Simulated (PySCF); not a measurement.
## Electronic absorption of C7H8F2

C7H8F2.
Atom-mapped SMILES: `[CH:1]#[C:2][C@@:3]1([F:4])[CH2:5][CH2:6][C@H:7]([F:8])[CH2:9]1` (hydrogens: H10 on C1; H11, H12 on C5; H13, H14 on C6; H15 on C7; H16, H17 on C9)

Method: PySCF, TDDFT PBE0/def2-SVPD, vertical, gas phase, core orbitals frozen in the response. The structure is a single GFN2-xTB conformer in the gas phase; no vibrational or solvent corrections.

```json
{"state": "S1", "E (eV)": "6.26", "ν̃ (cm⁻¹)": "50460", "f": "0.0001", "|μ| (D)": "0.08", "main configurations (H = HOMO, L = LUMO)": "H→L (94%)"}
{"state": "S2", "E (eV)": "6.89", "ν̃ (cm⁻¹)": "55600", "f": "0.0045", "|μ| (D)": "0.42", "main configurations (H = HOMO, L = LUMO)": "H-1→L (56%), H→L+2 (38%)"}
{"state": "S3", "E (eV)": "7.25", "ν̃ (cm⁻¹)": "58500", "f": "0.0005", "|μ| (D)": "0.13", "main configurations (H = HOMO, L = LUMO)": "H-1→L+2 (91%)"}
{"state": "S4", "E (eV)": "7.66", "ν̃ (cm⁻¹)": "61760", "f": "0.047", "|μ| (D)": "1.28", "main configurations (H = HOMO, L = LUMO)": "H→L+1 (93%)"}
{"state": "S5", "E (eV)": "8.01", "ν̃ (cm⁻¹)": "64620", "f": "0.040", "|μ| (D)": "1.14", "main configurations (H = HOMO, L = LUMO)": "H-1→L+1 (88%)"}
{"state": "S6", "E (eV)": "8.17", "ν̃ (cm⁻¹)": "65870", "f": "0.0000", "|μ| (D)": "0.04", "main configurations (H = HOMO, L = LUMO)": "H-2→L (76%), H-4→L (14%)"}
{"state": "S7", "E (eV)": "8.42", "ν̃ (cm⁻¹)": "67870", "f": "0.0047", "|μ| (D)": "0.38", "main configurations (H = HOMO, L = LUMO)": "H-3→L (68%), H-4→L (21%), H-2→L (9%)"}
{"state": "S8", "E (eV)": "8.51", "ν̃ (cm⁻¹)": "68660", "f": "0.0068", "|μ| (D)": "0.46", "main configurations (H = HOMO, L = LUMO)": "H-4→L (52%), H-3→L (27%), H→L+3 (8%)"}
```

Triplets (Tamm–Dancoff): T1 5.30 eV, H-1→L (68%), H→L+2 (20%); T2 5.68 eV, H→L (80%), H-1→L+2 (11%); T3 5.92 eV, H→L+2 (65%), H-1→L (22%).

The lowest singlet lies at 6.26 eV (198 nm, vacuum ultraviolet) and is dark (f under 0.0005); its leading configuration is HOMO→LUMO (94%). The most intense listed level is S4 at 7.66 eV (162 nm, f = 0.047), 1.40 eV above S1. Löwdin shares by element: HOMO carbon 84% or more (atoms not listed hold the other 16%); LUMO carbon 65% or more, fluorine 10% or more (atoms not listed hold the other 25%). Weighted by f, the mean energy of these states is 7.85 eV. The oscillator strengths of these states sum to 0.104; summed over the whole spectrum of an exact calculation they would give the number of electrons, 68 (Thomas–Reiche–Kuhn). Orbital energies (eV): HOMO-3 -9.48, HOMO-2 -9.44, HOMO-1 -8.61, HOMO -8.23, LUMO 0.04, LUMO+1 0.55, LUMO+2 0.83. Singlets were solved by full linear response, triplets in the Tamm–Dancoff approximation.

The TDDFT PBE0/def2-SVPD run behind this (17 atoms in its input) needed 76 s on one thread of Arm Neoverse V1, with a peak memory of 0.98 GiB. The host was shared with other jobs, which can slow a run.
